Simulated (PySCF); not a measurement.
These 2 structures share the formula C3H3NSe. Method: PySCF 2.14.0, PBE0-D3(BJ)/def2-SVP geometry optimisation, gas phase. Energies are electronic, without zero-point or thermal terms, for one conformer each. No frequencies were run at this level. Point groups hold within 0.08 Å.

Question: Order them by energy at this level, lowest first, and give relative energies in kcal/mol.
A. `c1c[se]cn1`
B. `c1cn[se]c1`

Answer: A (0.0), B (4.9).

| SMILES | E (Eh) | E rel (kcal/mol) | dipole (D) | point group | A, B, C (MHz) |
| --- | --- | --- | --- | --- | --- |
| c1c[se]cn1 | -2571.51150 | 0.0 | 1.60 | Cs | 8128, 3385, 2390 |
| c1cn[se]c1 | -2571.50362 | 4.9 | 2.31 | Cs | 7774, 3624, 2472 |

Q: How do the relative energies change in single points at PBE0/pcSseg-1 (no added dispersion term) on the same geometries?

A: 
```tsv
SMILES	PBE0-D3(BJ)/def2-SVP (kcal/mol)	PBE0/pcSseg-1 (kcal/mol)	shift
c1c[se]cn1	0.0	0.0	0.0
c1cn[se]c1	4.9	4.3	-0.6
```

Each column counts from its own lowest isomer. The order is unchanged; the largest shift is 0.6 kcal/mol.

Q: As an exercise, what shares would exp(−E/RT) give at 500 K from these electronic energies alone (no entropy, no degeneracies)?

A: RT = 0.994 kcal/mol: c1c[se]cn1 99.3 %, c1cn[se]c1 0.7 %.

Wall times with 8 atoms in the input: PBE0/pcSseg-1 NMR shielding (2 runs), 20 to 22 s each; PBE0-D3(BJ)/def2-SVP geometry optimisation (2 runs), 47 to 51 s each. They ran on one thread of Arm Neoverse N1 (where recorded). The times give a sense of scale, and aren't a controlled comparison. Some hosts were shared, so the times are rough.
